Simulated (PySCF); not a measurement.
3-methylpenta-1,2-diene (C₆H₁₀), SMILES C=C=C(C)CC. Heavy atoms are numbered as in [CH2:1]=[C:2]=[C:3]([CH3:4])[CH2:5][CH3:6]. Hydrogens are named by the atom that carries them.

Geometry optimised at TPSSh-D3(BJ)/def2-SVP. One conformer was computed; it need not be the lowest.

Computed with PBE0/def2-TZVP in PySCF.

ESP charges are fitted to the potential on shells at 1.4 to 2.0 van der Waals radii. Atomic charges (e), one atom of each kind:

```tsv
atom	Löwdin	IAO	meta-Löwdin	Mulliken	ESP fit
C1 (CH2)	-0.23	-0.38	-0.32	-0.33	(withheld)
C2	-0.07	0.00	-0.01	0.03	(withheld)
C3	-0.20	-0.03	-0.02	-0.04	0.09
C4 (CH3)	-0.26	-0.42	-0.34	-0.38	(withheld)
C5 (CH2)	-0.25	-0.25	-0.19	-0.15	0.04
C6 (CH3)	-0.31	-0.42	-0.34	-0.40	(withheld)
H on C1	0.14	0.17	0.14	0.14	0.21
H on C4	0.13	0.15	0.12	0.13	(withheld)
H on C5	0.14	0.14	0.11	0.10	0.03
H on C6	0.12	0.14	0.11	0.13	0.06
```

**Question.** Some entries are withheld; supply them. (Estimate from the structure and the level; the computed values follow.)

**Answer.** 
- C1 (CH2), ESP fit: -0.56
- C2, ESP fit: 0.04
- C4 (CH3), ESP fit: -0.59
- C6 (CH3), ESP fit: -0.23
- H on C4, ESP fit: 0.17

Computed Mayer and Wiberg (Löwdin basis) orders of the bonds:
| bond | Mayer | Wiberg |
|---|---|---|
| C1–C2 | 1.94 | 2.18 |
| C2–C3 | 1.90 | 1.90 |
| C3–C4 | 0.98 | 1.21 |
| C3–C5 | 0.97 | 1.14 |
| C5–C6 | 0.98 | 1.27 |
